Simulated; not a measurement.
Species: Al12C, charge 0, multiplicity 1, gas phase. Level: PBE-D3(BJ)/def2-SVPD // B3LYP-D3(BJ)/def2-SVP. The multiplicity was assumed; other spin states weren't computed. The geometry has Ih symmetry (within 0.05 Å) and had no frequency check at the DFT level, so a distortion to lower symmetry isn't ruled out. 1 Ha = 27.2114 eV.

| state (all at the geometry of the parent) | total energy (Ha) |
|---|---|
| parent, N electrons | -2944.91251 |
| N − 1 electrons | -2944.66609 |
| N + 1 electrons | -2944.96862 |

Work out the vertical ionisation energy, the vertical electron affinity, and from them the chemical potential μ = −(IE + EA)/2, the hardness η = IE − EA and the electrophilicity μ²/(2η).

IE = E(N − 1) − E(N) = 0.24642 Ha = 6.71 eV. EA = E(N) − E(N + 1) = 0.05611 Ha = 1.53 eV. Both are measured against an electron at rest far away. Fundamental gap IE − EA = 5.18 eV. μ = −(6.71 + 1.53)/2 = -4.12 eV. η = 5.18 eV. μ²/(2η) = 1.64 eV.
